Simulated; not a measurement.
Cu(NCMe)H (C2H4CuN). Charge 0, multiplicity 1. Geometry B3LYP-D4/def2-SVP.

```csv
atom,x (Å),y (Å),z (Å)
Cu1,1.8854,-1.3534,-1.6052
N2,0.6256,-0.4484,-0.5227
C3,-0.1489,0.1072,0.1325
C4,-1.1226,0.8058,0.9560
H5,-2.1430,0.5472,0.6346
H6,-0.9843,1.8937,0.8623
H7,-0.9980,0.5202,2.0116
H8,2.8858,-2.0723,-2.4692
```

B3LYP takes the VWN-RPA correlation.

Question: Estimate the orbital energies around the gap (eV) with HF/def2-TZVP, PBE-D4/def2-SVP, revPBE-D4/def2-TZVP, B3LYP-D4/def2-TZVP, PBE0-D4/def2-TZVP.

Answer: 
```tsv
orbital	HF/def2-TZVP	PBE-D4/def2-SVP	revPBE-D4/def2-TZVP	B3LYP-D4/def2-TZVP	PBE0-D4/def2-TZVP
HOMO−13	-35.01	-23.61	-23.97	-26.41	-27.07
HOMO−12	-29.49	-19.92	-20.20	-22.29	-22.84
HOMO−11	-20.60	-13.58	-13.79	-15.41	-15.79
HOMO−10	-18.50	-12.12	-12.22	-13.71	-14.02
HOMO−9	-18.18	-12.12	-12.22	-13.71	-14.02
HOMO−8	-18.18	-11.72	-11.86	-13.49	-13.81
HOMO−7	-14.63	-9.42	-9.49	-10.81	-11.10
HOMO−6	-14.63	-9.42	-9.49	-10.81	-11.10
HOMO−5	-12.60	-6.05	-6.29	-7.42	-7.63
HOMO−4	-12.60	-5.04	-5.37	-6.89	-7.15
HOMO−3	-12.32	-5.04	-5.37	-6.89	-7.15
HOMO−2	-12.32	-4.69	-5.14	-6.80	-7.10
HOMO−1	-11.74	-4.69	-5.14	-6.80	-7.10
HOMO	-7.98	-4.43	-4.63	-5.57	-5.68
LUMO	2.22	-1.40	-1.53	-0.88	-0.63
LUMO+1	3.30	-1.40	-1.52	-0.88	-0.63
LUMO+2	3.30	-0.06	-0.60	-0.28	0.06
LUMO+3	3.38	1.12	0.84	1.28	1.56
LUMO+4	5.04	2.00	1.55	1.97	2.34
LUMO+5	5.04	2.00	1.55	1.97	2.34
```

Time and hardware: 5 timed runs behind this (inputs of 8 atoms) took 0.6 to 2 s of wall time each (median 1.1 s), on 4 threads of Arm Neoverse V2. Among them: PBE-D4/def2-SVP single point, 0.6 s; revPBE-D4/def2-TZVP single point, 1.1 s; B3LYP-D4/def2-TZVP single point, 1.4 s; PBE0-D4/def2-TZVP single point, 2 s. The times give a sense of scale, and aren't a controlled comparison. The hosts were shared, and the program was a development build.
